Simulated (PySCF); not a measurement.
CH4NO, charge +2, quartet, geometry from GFN2-xTB of the parent state (a state made from the parent by changing its charge; the spin is typed, not shown lowest).

Here is a job for PySCF.
```python
from pyscf import gto, scf, dft

mol = gto.Mole()
mol.atom = '''
    N    -1.07973113    0.24380716    0.15769898
    C     0.40675026    0.24389944   -0.26491881
    O     1.09476993   -0.62780535    0.07307325
    H    -1.30225326    1.08418749    0.71279708
    H    -1.69531096    0.23783329   -0.66989687
    H    -1.26948531   -0.59863573    0.72730400
    H     0.62650641    1.12901100   -0.86917020
'''
mol.basis = '6-31g**'
mol.charge = 2
mol.spin = 3
mol.verbose = 4
mol.build()

mf = dft.UKS(mol)
mf.xc = 'b3lyp'
mf.kernel()
```

### Question
What is the computed number of basis functions (B3LYP/6-31G** (PySCF))?

### Answer
62

### Question
What Mulliken (on the basis functions themselves) charges in atom order does B3LYP/6-31G** give?

### Answer
N1 -0.50, C2 0.29, O3 0.39, H4 0.47, H5 0.47, H6 0.45, H7 0.43

### Question
What is the computed total energy (B3LYP/6-31G**)?

### Answer
-169.2765 Eh

These values belong to the state on which the SCF converged, which isn't shown to be the lowest.
